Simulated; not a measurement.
Species: V10+. Configuration: [Ne] 3p1 4p2 (not the ground configuration).

All-electron calculation, Dirac Kohn-Sham, BLYP, spin-unpolarised, spherical densities, finite nucleus; open shells are shared between the two j in proportion to 2j + 1; Fermi nuclear charge, rms radius 3.6002 fm. Program: a radial shooting solver on a logarithmic mesh with Libxc functionals.

Energy parts (eV):
total: -24471.651
kinetic: 24750.067
electron-nucleus: -54724.353
Hartree: 6520.541
exchange-correlation: -1017.906

Orbitals (lengths in bohr, moments of r in powers of bohr):
[
 {"orbital": "1s1/2", "occ.": "2", "eigenvalue (eV)": "-5655.243", "<r^4>": "0.00009040", "<r^2>": "0.005929"},
 {"orbital": "2s1/2", "occ.": "2", "eigenvalue (eV)": "-875.1433", "<r^4>": "0.02082", "<r^2>": "0.1096"},
 {"orbital": "2p1/2", "occ.": "2", "eigenvalue (eV)": "-783.1169", "<r^4>": "0.01578", "<r^2>": "0.08839"},
 {"orbital": "2p3/2", "occ.": "4", "eigenvalue (eV)": "-775.8137", "<r^4>": "0.01630", "<r^2>": "0.09001"},
 {"orbital": "3s1/2", "occ.": "0", "eigenvalue (eV)": "-287.3336", "<r^4>": "0.8060", "<r^2>": "0.7366"},
 {"orbital": "3p1/2", "occ.": "0.333333", "eigenvalue (eV)": "-260.1981", "<r^4>": "0.8476", "<r^2>": "0.7418"},
 {"orbital": "3p3/2", "occ.": "0.666667", "eigenvalue (eV)": "-258.7688", "<r^4>": "0.8652", "<r^2>": "0.7498"},
 {"orbital": "3d3/2", "occ.": "0", "eigenvalue (eV)": "-219.7270", "<r^4>": "0.7605", "<r^2>": "0.6689"},
 {"orbital": "3d5/2", "occ.": "0", "eigenvalue (eV)": "-219.5015", "<r^4>": "0.7641", "<r^2>": "0.6707"},
 {"orbital": "4p1/2", "occ.": "0.666667", "eigenvalue (eV)": "-127.9455", "<r^4>": "12.52", "<r^2>": "2.995"},
 {"orbital": "4p3/2", "occ.": "1.33333", "eigenvalue (eV)": "-127.4582", "<r^4>": "12.70", "<r^2>": "3.016"},
 {"orbital": "4f5/2", "occ.": "0", "eigenvalue (eV)": "-104.3928", "<r^4>": "9.662", "<r^2>": "2.541"},
 {"orbital": "4f7/2", "occ.": "0", "eigenvalue (eV)": "-104.3708", "<r^4>": "9.672", "<r^2>": "2.543"},
 {"orbital": "5p1/2", "occ.": "0", "eigenvalue (eV)": "-74.8633", "<r^4>": "96.21", "<r^2>": "8.489"},
 {"orbital": "5p3/2", "occ.": "0", "eigenvalue (eV)": "-74.6479", "<r^4>": "97.24", "<r^2>": "8.535"}
]

The highest occupied level is 4p3/2 at -127.46 eV. The configuration is held as typed, so some empty levels lie below it. The electron density at the nucleus is 9796 e/bohr^3. The density falls to 0.001 e/bohr^3 at r = 2.90 bohr. Summed over all electrons, <r^2> = 7.533 bohr^2, which gives a Langevin (diamagnetic) susceptibility term of -5.97 x 10^-6 cm^3/mol.

Run on one thread of a shared host, so times are rough (Arm Neoverse V2): 0.09 s of CPU time, 0.09 s wall, 17 iterations on 2189 mesh points.
